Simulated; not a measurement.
Bh3+, 104 electrons, occupied as [Rn] 5f14 6d4.

Calculated with a radial shooting solver on a logarithmic mesh with Libxc functionals: scalar-relativistic Kohn-Sham, exchange-only PBE, spin-polarised, spherical densities, finite nucleus; open shells are filled with parallel spins first (spin-orbit coupling, left out, can overturn this in heavy ions); Fermi nuclear charge, rms radius 5.97 fm (estimated from 0.836 A^(1/3) + 0.57 fm).

Energy parts (eV):
total: -1128485.47
kinetic: 1439478.24
electron-nucleus: -2956299.63
Hartree: 405139.61
exchange: -16803.68

Orbitals (lengths in bohr, moments of r in powers of bohr; r(max) is where P^2 peaks):
| orbital | occ. | eigenvalue (eV) | <r^2> | <r> | <1/r> | r(max) |
|---|---|---|---|---|---|---|
| 1s up | 1 | -169893.5 | 0.0001649 | 0.01069 | 166.8 | 0.005940 |
| 1s down | 1 | -169893.5 | 0.0001649 | 0.01069 | 166.8 | 0.005940 |
| 2s up | 1 | -33844.96 | 0.002412 | 0.04483 | 39.42 | 0.03748 |
| 2s down | 1 | -33844.85 | 0.002412 | 0.04483 | 39.42 | 0.03748 |
| 2p up | 3 | -26238.99 | 0.002397 | 0.04412 | 29.47 | 0.03389 |
| 2p down | 3 | -26238.90 | 0.002397 | 0.04412 | 29.47 | 0.03389 |
| 3s up | 1 | -8967.283 | 0.01559 | 0.1165 | 14.21 | 0.1077 |
| 3s down | 1 | -8967.254 | 0.01559 | 0.1165 | 14.21 | 0.1077 |
| 3p up | 3 | -6922.644 | 0.01808 | 0.1247 | 11.50 | 0.1147 |
| 3p down | 3 | -6922.615 | 0.01808 | 0.1247 | 11.50 | 0.1147 |
| 3d up | 5 | -5555.892 | 0.01533 | 0.1146 | 10.43 | 0.09467 |
| 3d down | 5 | -5555.825 | 0.01533 | 0.1146 | 10.43 | 0.09467 |
| 4s up | 1 | -2507.557 | 0.06996 | 0.2489 | 6.229 | 0.2386 |
| 4s down | 1 | -2507.474 | 0.06996 | 0.2489 | 6.229 | 0.2386 |
| 4p up | 3 | -1844.461 | 0.08631 | 0.2757 | 5.191 | 0.2632 |
| 4p down | 3 | -1844.387 | 0.08630 | 0.2757 | 5.191 | 0.2632 |
| 4d up | 5 | -1323.735 | 0.09307 | 0.2847 | 4.661 | 0.2657 |
| 4d down | 5 | -1323.645 | 0.09307 | 0.2847 | 4.661 | 0.2657 |
| 4f up | 7 | -821.7310 | 0.08547 | 0.2720 | 4.313 | 0.2250 |
| 4f down | 7 | -821.6478 | 0.08546 | 0.2720 | 4.313 | 0.2250 |
| 5s up | 1 | -635.2692 | 0.2756 | 0.4965 | 2.927 | 0.4790 |
| 5s down | 1 | -635.0612 | 0.2756 | 0.4965 | 2.927 | 0.4789 |
| 5p up | 3 | -417.8583 | 0.3640 | 0.5696 | 2.434 | 0.5430 |
| 5p down | 3 | -417.6849 | 0.3640 | 0.5696 | 2.433 | 0.5431 |
| 5d up | 5 | -232.9492 | 0.4777 | 0.6491 | 2.063 | 0.6001 |
| 5d down | 5 | -232.7782 | 0.4771 | 0.6488 | 2.064 | 0.6002 |
| 5f up | 7 | -63.7187 | 0.8186 | 0.8325 | 1.572 | 0.6861 |
| 5f down | 7 | -63.1697 | 0.8006 | 0.8248 | 1.582 | 0.6855 |
| 6s up | 1 | -125.3104 | 1.241 | 1.055 | 1.278 | 0.9762 |
| 6s down | 1 | -124.1413 | 1.222 | 1.047 | 1.288 | 0.9731 |
| 6p up | 3 | -71.8650 | 1.975 | 1.327 | 0.9792 | 1.191 |
| 6p down | 3 | -69.5184 | 1.931 | 1.312 | 0.9939 | 1.181 |
| 6d up | 4 | -31.1314 | 4.173 | 1.914 | 0.6602 | 1.612 |
| 6d down | 0 | -27.8371 | 4.237 | 1.924 | 0.6616 | 1.592 |
| 7s up | 0 | -31.5878 | 6.826 | 2.479 | 0.5117 | 2.255 |
| 7s down | 0 | -28.5810 | 7.047 | 2.519 | 0.5004 | 2.284 |
| 7p up | 0 | -21.0998 | 11.55 | 3.225 | 0.3891 | 2.956 |

The highest occupied level is 6d up at -31.131 eV. The configuration is held as typed, so some empty levels lie below it. The spin density at the nucleus is -155.0 e/bohr^3 (1s -0.4, 2s -7.5, 3s 2.8, 4s 4.2, 5s 1.5, 6s -155.6). The density falls to 0.001 e/bohr^3 at r = 3.67 bohr. Spin moment in Bohr magnetons: 4.

The calculation behind this took 0.44 s on one thread (processor not recorded).
